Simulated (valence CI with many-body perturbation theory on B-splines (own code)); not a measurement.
# Valence orbitals of Fm⁷⁷⁺

Level of theory: valence CI with perturbative core correlation (CI+MBPT): five valence electrons over a frozen Dirac-Fock core [Ar], a basis of 7 s, 7 p, 8 d, 6 f, 4 g, 1 h functions for each j, with the one-electron correlation potential Σ1, the two-electron term Σ2, the three-electron term Σ3, Breit, model QED; selected CI, second order for the rest, scaled by the run's own slope (own B-spline code, finite nucleus).

The last digits are not significant, and no measured levels were compared; by estimate large intervals hold to a few tenths of a per cent, small ones and those within an open d or f shell to about a per cent. Excitations out of the core, of the other parity, are not computed and may begin above about 378 eV (a cautious bound); beyond it only levels of the ground parity were kept, without lifetimes. Only levels of the ground parity were solved; by the run's estimate the other parity begins above the list, which can be wrong where configurations are misplaced.

These are the spectroscopic orbitals of the CI (the correlating ones are not listed), shaped by the core and the other valence electrons. h is the expectation value of the core's Dirac-Fock operator, without the valence repulsion; Σ1 is computed up to l = 3 at one energy for each symmetry, that of its lowest orbital but kept below the first core excitation, so for empty shells it is not the orbital's own correlation shift; Breit and QED include the response of the core.

| Orbital | h (hartree) | Σ1 (cm⁻¹) | Breit (cm⁻¹) | QED (cm⁻¹) | ⟨r⟩ (bohr) |
| --- | --- | --- | --- | --- | --- |
| 4s1/2 | -260.36 | -9821 | 55132 | 43561 | 0.2425 |
| 5s1/2 | -159.56 | -3712 | 26164 | 21362 | 0.3963 |
| 6s1/2 | -107.67 | -1852 | 14151 | 11897 | 0.5893 |
| 4p1/2 | -255.12 | -12001 | 87443 | 7611 | 0.2360 |
| 5p1/2 | -156.96 | -4389 | 42431 | 3785 | 0.3915 |
| 6p1/2 | -106.21 | -2181 | 22871 | 2124 | 0.5863 |
| 4p3/2 | -232.79 | -9882 | 40627 | 8804 | 0.2607 |
| 5p3/2 | -146.03 | -3910 | 20475 | 4500 | 0.4223 |
| 6p3/2 | -100.06 | -1997 | 13418 | 2570 | 0.6234 |
| 3d3/2 | -414.95 | -23826 | 99433 | -4879 | 0.1139 |
| 4d3/2 | -226.25 | -12247 | 38384 | -1141 | 0.2424 |
| 5d3/2 | -142.83 | -4824 | 18934 | -458 | 0.4080 |
| 3d5/2 | -403.28 | -18148 | 53822 | 735 | 0.1189 |
| 4d5/2 | -221.63 | -10831 | 20987 | 884 | 0.2486 |
| 5d5/2 | -140.5 | -4156 | 10355 | 536 | 0.4157 |
| 4f5/2 | -216.02 | -29598 | 7644 | -1485 | 0.2179 |
| 5f5/2 | -137.89 | -11395 | 3389 | -702 | 0.3875 |
| 4f7/2 | -214.21 | -20096 | 1935 | -435 | 0.2209 |
| 5f7/2 | -136.93 | -7821 | 1075 | -168 | 0.3910 |
| 5g7/2 | -135.4 |  | 726 | -246 | 0.3466 |
| 5g9/2 | -134.91 |  | 47.4 | 27.0 | 0.3486 |

Among the shells of the start configuration 3d5, Σ1 is largest in size for 3d3/2, where it is 0.026 % of h.

Lowest root of each symmetry, sizes in configuration state functions:

| J | Parity | Roots | Reference | Variational | Second order | Change by selected CI (cm⁻¹) | Change by second order (cm⁻¹) |
| --- | --- | --- | --- | --- | --- | --- | --- |
| 1/2 | even | 4 | 74 | 17820 | 1719 | -26671 | -2 |
| 3/2 | even | 6 | 127 | 25388 | 54883 | -24218 | -37 |
| 5/2 | even | 8 | 152 | 25869 | 64189 | -24809 | -95 |
| 7/2 | even | 6 | 137 | 24375 | 23233 | -22954 | -212 |
| 9/2 | even | 5 | 107 | 24972 | 19051 | -23736 | -192 |
| 11/2 | even | 3 | 67 | 25046 | 11208 | -22562 | -44 |
| 13/2 | even | 1 | 35 | 19722 | 6476 | -20849 | -8 |

The run behind this took 39 s (wall time) on one thread of Intel Xeon at 2.3 GHz. The host was shared with other jobs, which can slow a run.
